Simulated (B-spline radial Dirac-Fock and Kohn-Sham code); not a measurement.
# Photoemission from Ac at 1890 eV, detector at θ = 90°, φ = 0°

System: the Ac atom in the configuration 1s2 2s2 2p6 3s2 3p6 3d10 4s2 4p6 4d10 4f14 5s2 5p6 5d10 6s2 6p6 6d1 7s2. Method: Dirac-Hartree-Slater photoionisation with a Latter tail; cross sections with all multipoles, angular parameters from the dipole term and its interference with E2. Computed with a radial atomic solver. Thresholds are tabulated edges, those marked * orbital energies of the model. For linearly polarised light dσ/dΩ = σ/(4π) [1 + β P₂(cos θ) + (δ + γ cos²θ) sin θ cos φ], with θ from the polarisation vector and φ the angle between the beam and the projection of the electron momentum on the plane normal to the polarisation. The dipole factor is 1 + βP₂ and the non-dipole term is the rest of the bracket. Open shells are filled statistically over j.

The run's input, task.json:

```json
{"items": [{
  "Z": 89,
  "q": 0,
  "cfg": [[1, 0, 2], [2, 0, 2], [2, 1, 6], [3, 0, 2], [3, 1, 6], [3, 2, 10], [4, 0, 2], [4, 1, 6], [4, 2, 10], [4, 3, 14], [5, 0, 2], [5, 1, 6], [5, 2, 10], [6, 0, 2], [6, 1, 6], [6, 2, 1], [7, 0, 2]],
  "A": 227,
  "rrms": 5.6697,
  "do": "xps",
  "hv": [59.0, 62.6, 67.6, 73.8, 79.6, 169.0, 200, 204.0, 300, 343.0, 600, 645.0, 713.0, 800, 985.0, 1240.0, 1253.6, 1640.0, 1840.0, 1890.0, 2780.0, 2984.4, 3570.0, 7010.0, 7850.0, 8480.0, 9251.7, 11700.0, 12000],
  "edges": {"K": 106755.0, "L1": 19840.0, "L2": 19083.0, "L3": 15871.0, "M1": 5002.0, "M2": 4656.0, "M3": 3909.0, "M4": 3370.0, "M5": 3219.0, "N1": 1269.0, "N2": 1080.0, "N3": 890.0, "N4": 675.0, "N5": 639.0, "N6": 319.0, "N7": 319.0, "O1": 272.0, "O2": 215.0, "O3": 167.0, "O4": 80.0, "O5": 80.0}
}]}
```

Run with: `python xray2_run.py task.json out`

```
subshell  threshold (eV)  σ (kb)     β      γ       δ  dipole factor  non-dipole term  dσ/dΩ (kb/sr)
      4s          1269.0    20.9  1.67   0.89   0.003          0.164           +0.003          0.277
   4p1/2          1080.0    21.3  1.24   0.66   0.040          0.379           +0.040          0.712
   4p3/2           890.0    70.6  1.26   0.36   0.020          0.371           +0.020           2.20
   4d3/2           675.0     102  1.02   0.01   0.008          0.492           +0.008           4.05
   4d5/2           639.0     148  1.19  -0.02   0.008          0.405           +0.008           4.87
   4f5/2           319.0     117  1.03   0.18   0.081          0.483           +0.081           5.26
   4f7/2           319.0     151  1.03   0.19   0.081          0.483           +0.081           6.77
      5s           272.0    6.50  1.75   0.58  -0.001          0.123           -0.001         0.0633
   5p1/2           215.0    6.58  1.57   0.43  -0.006          0.215           -0.006          0.109
   5p3/2           167.0    18.2  1.49   0.21  -0.004          0.253           -0.004          0.361
   5d3/2           80.00    18.3  1.25  -0.03   0.005          0.374           +0.005          0.552
   5d5/2           80.00    26.2  1.36  -0.04   0.006          0.318           +0.006          0.674
      6s          44.60*    1.38  1.77   0.52  -0.001          0.117           -0.001         0.0128
   6p1/2          28.75*    1.19  1.61   0.37  -0.009          0.194           -0.009         0.0175
   6p3/2          21.37*    2.99  1.53   0.18  -0.005          0.237           -0.005         0.0552
   6d3/2           4.08*   0.136  1.28  -0.03   0.005          0.362           +0.005        0.00397
   6d5/2           3.62*   0.179  1.38  -0.04   0.006          0.308           +0.006        0.00447
      7s           5.18*   0.152  1.77   0.52  -0.001          0.116           -0.001        0.00139
```
